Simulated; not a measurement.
## What each rung costs, and what it gives

Saddle point of CH₆FGeN, singlet (CH₆FGeN ([CH3][NH][GeH2][F]) → CH₅GeN ([CH3][N][GeH2]) + HF; bonds formed: F2–H5; bonds broken: Ge1–F2, N3–H5), PBE0-D4/def2-TZVP structure:

```csv
atom,x (Å),y (Å),z (Å)
Ge1,-0.2634,-1.3196,0.4260
F2,1.3854,-1.3754,-1.2538
N3,0.4805,0.2281,0.2221
C4,-0.2453,1.4641,0.0494
H5,1.2354,-0.4299,-0.7270
H6,0.4955,-2.5290,0.9512
H7,-1.7963,-1.4997,0.3329
H8,0.0606,2.1933,0.8078
H9,-1.3367,1.3641,0.1179
H10,-0.0158,1.9043,-0.9265
```

Barriers are electronic and count from the start structure reached by relaxing down the imaginary mode.

Program: an electronic-structure code. Basis: as named in each row. Cores are frozen in the correlated methods. Filled d shells of the heavier atoms are correlated. The def2 sets are not built for correlating such inner shells, so the correlated values are less sure here. B3LYP uses VWN-RPA correlation. Extrapolation: Hartree–Fock as exp(−7.88 √X), correlation as X^−2.97.

Times are rough, for one single point on 4 threads of a shared host (Arm Neoverse V1).

The estimate by CCSD(T) at an estimated basis limit (MP2 extrapolated from triple and quadruple zeta, plus CCSD(T) − MP2 in triple zeta) is 284.6 kJ/mol.

| method | basis | time (s) | barrier (kJ/mol) | method less estimate |
| --- | --- | --- | --- | --- |
| HF | STO-3G | under 1 | 462.4 | 177.8 |
| PBE-D4 | STO-3G | under 1 | 203.1 | -81.4 |
| SPW92 | def2-SVP | under 1 | 233.8 | -50.7 |
| PBE-D4 | def2-SVP | under 1 | 241.8 | -42.7 |
| B3LYP-D4 | 6-31G | under 1 | 291.3 | 6.7 |
| PBE0-D4 | def2-SVP | 1 | 274.2 | -10.4 |
| SPW92 | def2-TZVPP | 1 | 233.6 | -51.0 |
| PBE-D4 | def2-TZVPP | 2 | 242.5 | -42.1 |
| BLYP-D4 | def2-TZVPP | 2 | 245.2 | -39.3 |
| B3LYP-D4 | def2-TZVPP | 2 | 272.7 | -11.8 |
| BHLYP-D4 | def2-TZVPP | 2 | 309.8 | 25.2 |
| PBE0-D4 | def2-TZVPP | 3 | 276.0 | -8.6 |
| CAM-B3LYP-D4 | def2-TZVPP | 3 | 287.5 | 3.0 |
| r2SCAN-D4 | def2-TZVPP | 4 | 270.9 | -13.6 |
| r2SCAN0-D4 | def2-TZVPP | 4 | 292.3 | 7.8 |
| wB97M-V | def2-SVP | 5 | 284.9 | 0.3 |
| B2PLYP | def2-TZVPP | 5 | 279.0 | -5.6 |
| PBE-QIDH | def2-TZVPP | 5 | 294.3 | 9.8 |
| RPA on PBE | def2-TZVPP | 5 | 280.1 | -4.5 |
| CCSD(T) | def2-SVP | 6 | 287.8 | 3.3 |
| wB97X-V | def2-TZVPP | 6 | 295.4 | 10.8 |
| wB97M-V | def2-TZVPP | 7 | 286.7 | 2.1 |
| B97M-V | def2-TZVPP | 8 | 285.2 | 0.6 |
| MP2 | def2-QZVPP | 21 | 281.8 | -2.7 |
| CCSD(T) | def2-TZVPP | 160 | 288.1 | 3.5 |

All methods are single points on the PBE0-D4 structures.

No T1 diagnostic of these runs exceeds 0.020. The restricted Hartree–Fock reference is unstable towards an unrestricted one at one or more of these structures.

Labels in which every atom is bracketed show which atoms are joined, not bond orders.
